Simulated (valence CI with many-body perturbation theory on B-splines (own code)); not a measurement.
Sensitivity of CI+MBPT for Rf32+

Computed by valence CI with perturbative core correlation (CI+MBPT): four valence electrons over a frozen Dirac-Fock core [Xe] 4f14, radial functions for each j: 6 s, 6 p, 5 d, 5 f, 1 g, with the one-electron correlation potential Σ1 (screened to all orders), the two-electron term Σ2, the three-electron term Σ3, Breit, model QED; selected single and double excitations, second order for the rest, scaled by the run's own slope (own B-spline code, finite nucleus).

No measured spectrum was set against this ion. As an estimate, large intervals hold to a few tenths of a per cent, small ones and those within an open d or f shell to about a per cent. Only levels of the ground parity were solved; by the run's estimate the other parity begins above the list, which can be wrong where configurations are misplaced.

The reference run has the lowest level (5d3/2^4) J=0 and an ionisation energy of 1037.12 eV. Its largest variational space holds 8454 state functions.

Levels are named by their leading jj configuration (3d3/2^4 stands for four electrons in 3d with j = 3/2), which in mixed levels can hold well under half, so a name can repeat and another be missing. Letters in brackets count levels of one name in rising energy.

Changed runs:
A. averaging of valence orbitals over low configurations on → off
B. size limit of the variational space 10000 → 3000; second order for the rest on → off
C. natural orbitals for correlation on → off; orbitals per symmetry with explicit Σ2 and valence Breit (the others get mean screening factors) 5 → 3
D. start configuration 5d4 → 5d5 (bad on purpose)

Excitation energies of the reference run in cm⁻¹, and shifts in cm⁻¹:

```
                    Level  Reference        A       B       C
      (5d3/2^3 5d5/2) J=1     177746      +18     +42    -193
      (5d3/2^3 5d5/2) J=4     207850      +17    +215     -16
      (5d3/2^3 5d5/2) J=2     212931      +12    +201     -26
      (5d3/2^3 5d5/2) J=3     220027      +12    +216     +16
(5d3/2^2 5d5/2^2) J=2 [a]     376273      +27    +120    -196
(5d3/2^2 5d5/2^2) J=0 [a]     376559      +28       0    -197
(5d3/2^2 5d5/2^2) J=4 [a]     385154      +32    +148    -192
(5d3/2^2 5d5/2^2) J=3 [a]     387305      +31    +181    -196
    (5d3/2^2 5d5/2^2) J=5     398552      +34    +110    -111
    (5d3/2^2 5d5/2^2) J=1     407358      +23     +74     -44
    (5d3/2^2 5d5/2^2) J=6     407598      +36     +60     -64
(5d3/2^2 5d5/2^2) J=3 [b]     414628      +24    +247    +2.1
   Ionisation energy (eV)    1037.12  +0.0058  -4e-05  -0.041
```

Run D: It gave no result: the electrons of core and valence do not add up to the charge. The program said: "core and valence hold 73 electrons, the ion has 72".

Timing: 4 of the runs behind this took 24 to 29 s of wall time each, on one thread of AMD EPYC 9R45 (Zen 5). The hosts were shared with other jobs, which can slow a run.
